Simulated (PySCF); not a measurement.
**Gas-phase XPS of PhOCH2F, computed**

Compound: PhOCH2F, C7H7FO.
Numbering: `[F:1][CH2:2][O:3][c:4]1[cH:5][cH:6][cH:7][cH:8][cH:9]1`

Method: delta-SCF UKS SCAN, pcX-2 on the ionised atom, pcseg-1 elsewhere, spin-free X2C (PySCF). Binding energies are ΔSCF values: E(core-ionised, relaxed orbitals) − E(ground state) at a fixed geometry, referred to the vacuum level.

Task: Give the core binding energies atom by atom.

Result: 
| atom(s) | bonded to | level | binding energy (eV) | above the level's lowest (eV) | count |
| --- | --- | --- | --- | --- | --- |
| C7 | 2 C (aromatic in the SMILES) and H | C 1s | 290.15 | 0.00 | 1 |
| C5/C9 | 2 C (aromatic in the SMILES) and H | C 1s | 290.28 | +0.13 | 2 |
| C6/C8 | 2 C (aromatic in the SMILES) and H | C 1s | 290.38 | +0.23 | 2 |
| C4 | O and 2 C (aromatic in the SMILES) | C 1s | 292.02 | +1.87 | 1 |
| C2 | F, O and 2 H | C 1s | 294.84 | +4.69 | 1 |
| O3 | 2 C | O 1s | 539.39 | 0.00 | 1 |
| F1 | C | F 1s | 692.68 | 0.00 | 1 |

The listed C 1s values span 4.69 eV, from C7 (bonded to 2 C (aromatic in the SMILES) and H) to C2 (bonded to F, O and 2 H).

Task: Which photon energy gives electrons from C 1s of C2 a kinetic energy of 200 eV, and what is their de Broglie wavelength?

Result: hν = 294.84 + 200 = 494.84 eV, recoil neglected; λ = 12.264 Å/√(E/eV) = 0.87 Å.

Topologically equivalent atoms share the value of their first member; where this conformer doesn't relate them by symmetry, their own values could differ. The unrestricted hole states depart most from a pure doublet (⟨S²⟩ = 0.75; over 0.85 named) for C 1s of C4 (0.86), which makes this value less certain. One conformer (not necessarily the lowest) at the PBE0-D3(BJ)/def2-SVP geometry, without solvent, vibrations or thermal averaging.

The values belong to the conformer `[F:1][CH2:2][O:3][c:4]1[cH:5][cH:6][cH:7][cH:8][cH:9]1`: F1–C2–O3–C4 -77°, C2–O3–C4–C5 22°.

Timing: the PySCF run behind this (16 atoms in its input) took 85 s of wall time on one thread (processor not recorded).
